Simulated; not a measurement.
C2H5BS can be A, `BSC=C`, or B, `CBC=S`.

Computed with an electronic-structure code on PBE0-D4/def2-TZVP structures; ΔE is electronic, products minus reactants. CCSD(T)/CBS adds triple-zeta CCSD(T) − MP2 to the extrapolated MP2 energy (def2 sets, frozen cores). DFT in def2-TZVPP. B3LYP here is the variant with VWN-RPA as its local correlation; programs differ in this. Each species was taken in one conformer, which may not be the lowest.

(1) Which isomer does CCSD(T)/CBS put lower? Give the gap. (Best estimate.)

(2) Give E(B) − E(A) in kcal/mol with ωB97M-V, r2SCAN-D4, MP2/def2-TZVPP, B3LYP-D4, CCSD(T)/def2-SVP, PBE-D4, BLYP-D4. (Best estimate.)

(3) Does the order hold for the free energy at 298.15 K (harmonic terms from PBE0-D4)? (Best estimate.)

Largest T1 diagnostic: 0.019.

## Answers

(1) The program gave: A, by 11.8 kcal/mol.

(2) The calculation gave: ωB97M-V 11.6, r2SCAN-D4 10.8, MP2/def2-TZVPP 11.5, B3LYP-D4 12.1, CCSD(T)/def2-SVP 11.1, PBE-D4 10.3, BLYP-D4 11.2. None reverses the order clearly.

(3) Computed: Yes: G(B) − G(A) = +11.2 kcal/mol, for one conformer each.

In def2-TZVPP, CCSD(T) changes the Hartree–Fock value by −4.2 kcal/mol (the triples alone add −0.8 kcal/mol) and MP2 changes it by −4.2 kcal/mol. From PBE to PBE0 (25 % exact exchange), in def2-TZVPP and without D4, E(B) − E(A) moves by +1.3 kcal/mol.

Wall times of runs on species here (9 atoms): BLYP-D4/def2-TZVPP single point (2 runs), 1.9 s each; PBE0-D4/def2-TZVPP single point (2 runs), 2.6 s each; wB97M-V/def2-TZVPP single point (2 runs), 9 to 11 s each; PBE0-D4/def2-TZVP vibrational analysis (2 runs), 98 s to 1.8 min each. They ran on 2 threads of AMD EPYC 7B13 or Arm Neoverse V2. The hosts were shared with other jobs. The program was a development build.
